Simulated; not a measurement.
Results of a calculation; reference values are marked as such.
At III, configuration [Xe] 4f14 5d10 6s1 6p3 6d1 (not the ground configuration). Level of theory: scalar-relativistic Kohn-Sham, LDA (Slater exchange, Perdew-Wang correlation), spin-polarised, spherical densities, finite nucleus; open shells are filled with parallel spins first (spin-orbit coupling, left out, can overturn this in heavy ions); Fermi nuclear charge, rms radius 5.5391 fm (a radial shooting solver on a logarithmic mesh with Libxc functionals).

Local quantities along the radius. ELF = 1/(1 + alpha^2) is the electron localisation function; alpha = (tau - tau_W)/tau_unif compares the Pauli kinetic energy density with that of the uniform gas (summed over spins); s = |grad rho|/(2 (3 pi^2)^(1/3) rho^(4/3)) is the reduced gradient; -r V(r) is the screened charge that the Kohn-Sham potential of spin up presents (atomic units). tau is taken from the large components.

r (bohr)     ELF    alpha       s  -r V(r)
0.0009396  1.000  0.02169  0.9458    84.47
0.001284   0.999  0.02423  0.8162    84.27
0.001754   0.999  0.02822  0.7238    84.00
0.002396   0.999  0.03470  0.6628    83.63
0.003273   0.998  0.04573  0.6293    83.12
0.004471   0.996  0.06592  0.6214    82.45
0.006108   0.989   0.1065  0.6387    81.55
0.008345   0.963   0.1973  0.6794    80.38
0.0114     0.851   0.4186  0.7276    78.85
0.01558    0.547   0.9109  0.7132    76.90
0.02128    0.336    1.404  0.5185    74.43
0.02907    0.467    1.069  0.3018    71.34
0.03971    0.710   0.6396  0.3125    67.54
0.05425    0.694   0.6645  0.4382    62.96
0.07412    0.399    1.227  0.4361    57.59
0.1013     0.455    1.094  0.2158    51.46
0.1383     0.708   0.6417  0.3095    44.68
0.189      0.460    1.083  0.4806    37.52
0.2582     0.375    1.291  0.1815    30.21
0.3527     0.713   0.6345  0.2764    23.15
0.478      0.536   0.9303  0.5383    17.26
0.6531     0.337    1.402  0.4137    12.46
0.8922     0.668   0.7048  0.4135    8.758
1.219      0.528   0.9446  0.6953    6.134
1.665      0.379    1.281  0.8040    4.554
2.275      0.622   0.7801  0.8597    3.647
3.108      0.428    1.155   1.362    3.073
4.246      0.096    3.069   2.423    2.691
5.8        0.012    9.071   5.399    2.411
7.924      0.000    46.99   17.94    2.189

On this mesh the ELF has minima near r = 0.021, 0.086, 0.22, 0.65, 1.7 bohr, which separate the shells, and maxima near 0.046 (0.74), 0.14 (0.71), 0.35 (0.71), 0.89 (0.67), 2.3 (0.62).

Cost: the run behind this took 0.37 s of wall time on one thread (processor not recorded).
